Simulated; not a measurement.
Species: neutral bohrium. Configuration: [Rn] 5f14 6d5 7s2.

Method: scalar-relativistic Kohn-Sham, PBEsol, spin-polarised, spherical densities, finite nucleus; open shells are filled with parallel spins first (spin-orbit coupling, left out, can overturn this in heavy ions); Fermi nuclear charge, rms radius 5.97 fm (estimated from 0.836 A^(1/3) + 0.57 fm); hard spherical wall at 7 bohr; computed with a radial shooting solver on a logarithmic mesh with Libxc functionals.

Energy parts (hartree):
part                        energy
total                  -41470.6178
kinetic                 52882.8938
electron-nucleus      -108742.9230
Hartree                 15005.5839
exchange-correlation     -616.1725

Orbitals (lengths in bohr, moments of r in powers of bohr):
orbital  occ.  eigenvalue (hartree)       <r^4>      <r>   <1/r>      <r^2>
1s up       1             -6240.425   8.315e-08  0.01069   166.8  0.0001650
1s down     1             -6240.425   8.315e-08  0.01069   166.8  0.0001650
2s up       1             -1242.335  0.00001045  0.04484   39.40   0.002414
2s down     1             -1242.331  0.00001045  0.04484   39.40   0.002414
2p up       3             -963.0763  0.00001161  0.04412   29.46   0.002397
2p down     3             -963.0728  0.00001161  0.04412   29.46   0.002397
3s up       1             -328.3972   0.0003693   0.1165   14.21    0.01560
3s down     1             -328.3958   0.0003693   0.1165   14.21    0.01560
3p up       3             -253.3278   0.0005121   0.1247   11.50    0.01808
3p down     3             -253.3264   0.0005121   0.1247   11.50    0.01808
3d up       5             -203.1231   0.0004076   0.1146   10.43    0.01533
3d down     5             -203.1205   0.0004076   0.1146   10.43    0.01533
4s up       1             -91.07880    0.006977   0.2490   6.228    0.06999
4s down     1             -91.07569    0.006977   0.2490   6.228    0.06999
4p up       3             -66.73134     0.01078   0.2758   5.190    0.08635
4p down     3             -66.72845     0.01077   0.2758   5.190    0.08635
4d up       5             -47.60732     0.01313   0.2847   4.661    0.09311
4d down     5             -47.60390     0.01312   0.2847   4.661    0.09310
4f up       7             -29.16653     0.01240   0.2720   4.313    0.08549
4f down     7             -29.16332     0.01240   0.2720   4.313    0.08548
5s up       1             -22.30829      0.1055   0.4965   2.928     0.2756
5s down     1             -22.30092      0.1055   0.4965   2.928     0.2756
5p up       3             -14.31642      0.1872   0.5696   2.434     0.3641
5p down     3             -14.31001      0.1872   0.5696   2.434     0.3641
5d up       5              -7.52323      0.3384   0.6492   2.064     0.4779
5d down     5              -7.51674      0.3371   0.6489   2.064     0.4773
5f up       7              -1.30762       1.242   0.8338   1.571     0.8226
5f down     7              -1.28957       1.178   0.8272   1.580     0.8071
6s up       1              -3.57248       2.196    1.055   1.278      1.242
6s down     1              -3.53594       2.136    1.049   1.286      1.227
6p up       3              -1.61368       6.036    1.338  0.9735      2.012
6p down     3              -1.54154       5.802    1.324  0.9861      1.972
6d up       5              -0.18272       51.98    2.154  0.5969      5.438
6d down     0              -0.08618       64.95    2.241  0.5828      5.966
6f up       0               0.32406       468.4    4.310  0.2552      19.70
6f down     0               0.35725       506.8    4.431  0.2447      20.69
7s up       1              -0.28398       109.1    2.781  0.4508      8.652
7s down     1              -0.20186       130.8    2.906  0.4289      9.459
7p up       0              -0.01083       284.9    3.679  0.3276      14.77
7p down     0               0.03626       319.0    3.813  0.3107      15.76
7d up       0               0.25810       515.0    4.288  0.3067      20.27
7d down     0               0.29112       526.3    4.274  0.3166      20.34

The highest occupied level is 6d up at -4.972 eV. The electron density at the nucleus is 2.563e+07 e/bohr^3 (large components only). The density falls to 0.001 e/bohr^3 at r = 4.65 bohr.

Timing: the calculation behind this took 0.47 s of wall time on one thread (processor not recorded).
